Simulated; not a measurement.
Reactions of FH6NSi2 (`F[SiH2]N[SiH3]`).

Computed with an electronic-structure code on PBE0-D4/def2-TZVP structures; ΔE is electronic, products minus reactants. CCSD(T)/CBS adds triple-zeta CCSD(T) − MP2 to the extrapolated MP2 energy (def2 sets, frozen cores). This one scheme is used for every species, atoms too. DFT in def2-TZVPP. No spin–orbit coupling; open shells (•) take unrestricted orbitals. Spin–orbit coupling would lower the free atoms: a little for Cl. Elements past krypton have def2 core potentials. Bonds to Cd, Ga, I are less sure, by a few kJ/mol each and by 10 to 20 or more in all where they break to atoms, as the def2 sets lack core-valence functions. Scalar relativity is left out up to krypton. Each species was taken in one conformer, which may not be the lowest.

| reaction | CCSD(T)/CBS(def2) (eV) |
| --- | --- |
| `F[SiH2]N[SiH3]` + `CC=C=N` → `CC([SiH3])=C=N` + `N[SiH2]F` | ? |
| `F[SiH2]N[SiH3]` + `N[SiH](N)O` → `N[SiH](N)O[SiH3]` + `N[SiH2]F` | -0.54 |
| `F[SiH2]N[SiH3]` + `[OH][GaH][F]` → `[F][GaH][O][SiH3]` + `N[SiH2]F` | -0.53 |
| `F[SiH2]N[SiH3]` + HI → `F[SiH2]I` + `N[SiH3]` | -0.05 |
| `F[SiH2]N[SiH3]` + `C#CNC` → `C#CN(C)[SiH2]F` + `N[SiH3]` | 0.10 |
| `F[SiH2]N[SiH3]` + `C#CO` → `C#CO[SiH3]` + `N[SiH2]F` | ? |
| `F[SiH2]N[SiH3]` + `NC[S][AlH2]` → `F[SiH2][S][AlH2]` + `NCN[SiH3]` | 0.11 |
| `F[SiH2]N[SiH3]` + CH₄ → `C[SiH2]N[SiH3]` + H–F | ? |
| `F[SiH2]N[SiH3]` + `[OH][Cd][Cl]` → `[SiH3][O][Cd][Cl]` + `N[SiH2]F` | -0.55 |
| `F[SiH2]N[SiH3]` + Cl• → `F[SiH2]N[SiH2]`• + HCl | -0.45 |

**Question.** Fill in the missing values. (Best estimate.)

**Answer.** The calculation gave: `F[SiH2]N[SiH3]` + `CC=C=N` → `CC([SiH3])=C=N` + `N[SiH2]F`: +0.35 eV; `F[SiH2]N[SiH3]` + `C#CO` → `C#CO[SiH3]` + `N[SiH2]F`: -0.39 eV; `F[SiH2]N[SiH3]` + CH₄ → `C[SiH2]N[SiH3]` + H–F: +1.62 eV.

Largest T1 diagnostic: 0.015, for `[OH][Cd][Cl]`.

Wall-clock times of runs on species here (2 to 13 atoms): PBE0-D4/def2-TZVPP single point (25 runs), 0.15 to 4.1 s each on 2 to 4 threads, plus one NVIDIA H100 GPU for one of the runs; PBE0-D4/def2-TZVP vibrational analysis (22 runs), 1.2 s to 3.1 min each on 2 to 4 threads, plus one NVIDIA H100 GPU for 2 of the runs. They ran on various AMD EPYC, Arm Neoverse and Intel Xeon processors (where recorded). Some hosts and some GPUs were shared with other jobs. The program was a development build.
